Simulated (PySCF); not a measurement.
Open-shell species derived from `C1=NC[SiH2]C1`. All by UKS B3LYP (pcH-1 on C H N Si) in PySCF, non-relativistic with spin–orbit coupling as a perturbation, on GFN2-xTB geometries; isolated species, one conformer each; SCF stability not tested. Couplings are magnitudes for isotopes of over 50 % abundance, averaged over nuclei equivalent by connectivity (but not across a short bond from an atom whose three angles sum to over 350°); populations are Mulliken's. The geometries weren't refined by DFT: couplings that depend on bond lengths, twists or pyramidal angles can differ widely from those at the functional's own minimum, by a factor of two or more for some ions and for spin on atoms past the first row.

```csv
species,change,⟨S²⟩,g1,g2,g3,largest spin population on,largest couplings
[CH]1N=CC[SiH2]1,H removed from sp3 C,0.770,2.0022,2.0024,2.0027,"carbon bonded to N, Si and H (0.67)","1 × 1H 43 MHz, 2 × 1H 40 MHz, 1 × 1H 39 MHz, 2 × 1H 33 MHz, and 1 smaller"
C1=NC[SiH]C1,H removed from Si,0.751,2.0021,2.0044,2.0050,silicon bonded to 2 C and H (0.93),"1 × 1H 82 MHz, 2 × 1H 21 MHz, 2 × 1H 20 MHz"
C1C[SiH2]C[N]1,H added to sp2 C,0.754,2.0021,2.0037,2.0071,nitrogen bonded to 2 C (0.83),"2 × 1H 73 MHz, 2 × 1H 55 MHz, 1 × 14N 32 MHz, 2 × 1H 6 MHz"
[C]1=NC[SiH2]C1,H removed from sp2 C,0.755,2.0002,2.0026,2.0041,carbon bonded to C and N (0.73),"1 × 14N 112 MHz, 2 × 1H 12 MHz, 2 × 1H 4 MHz, 2 × 1H 2 MHz"
[CH]1C[SiH2]CN1,H added to N,0.754,2.0023,2.0028,2.0035,"carbon bonded to C, N and H (0.82)","2 × 1H 71 MHz, 2 × 1H 17 MHz, 1 × 1H 15 MHz, 1 × 14N 10 MHz, and 2 smaller"
```

Q: Predict the same entries for `C1N=C[CH][SiH2]1` [radical] (H removed from sp3 C).

A: ⟨S²⟩: 0.775; g1: 2.0021; g2: 2.0035; g3: 2.0051; largest spin population on: carbon bonded to C, Si and H (0.66); largest couplings: 2 × 1H 54 MHz, 2 × 1H 42 MHz, 1 × 1H 39 MHz, 1 × 14N 21 MHz, and 1 smaller. The largest Mulliken spin populations are on C1 (+0.66), N3 (+0.53) and C2 (-0.23). The positive populations add up to 1.29 and the negative ones to -0.29, together 2S = 1. The angles at C1 add up to 359.9°, so it is planar. (Numbering: [CH:1]1[CH:2]=[N:3][CH2:4][SiH2:5]1 (hydrogens: H6 on C1; H7 on C2; H8, H9 on C4; H10, H11 on Si5).)

Q: How many first-order lines does each doublet give under fast tumbling, over what width, and where is its centre at 9.5 GHz?

A: 
| species | lines | width (mT) | centre (mT) |
| --- | --- | --- | --- |
| [CH]1C=NC[SiH2]1 | 108 | 10.2 | 338.77 |
| [CH]1N=CC[SiH2]1 | 108 | 8.5 | 338.97 |
| C1=NC[SiH]C1 | 18 | 5.9 | 338.73 |
| C1C[SiH2]C[N]1 | 81 | 11.8 | 338.65 |
| [C]1=NC[SiH2]C1 | 81 | 9.3 | 338.98 |
| [CH]1C[SiH2]CN1 | 324 | 8.0 | 338.89 |

Splittings under 0.05 mT aren't counted.

Means can hide wide spreads in the frozen geometry: C1C[SiH2]C[N]1, 2 × 1H from -1 to 146 MHz (mean 73); C1C[SiH2]C[N]1, 2 × 1H from 2 to 108 MHz (mean 55); [CH]1C=NC[SiH2]1, 2 × 1H from 9 to 98 MHz (mean 54); [CH]1C[SiH2]CN1, 2 × 1H from 34 to 109 MHz (mean 71); [CH]1C=NC[SiH2]1, 2 × 1H from 13 to 70 MHz (mean 42).

Timing: 6 timed runs behind this (inputs of 11 to 13 atoms) took 26 to 45 s of wall time each (median 29 s), on one thread of various Arm Neoverse and Intel Xeon processors. The hosts were shared with other jobs, which can slow a run.
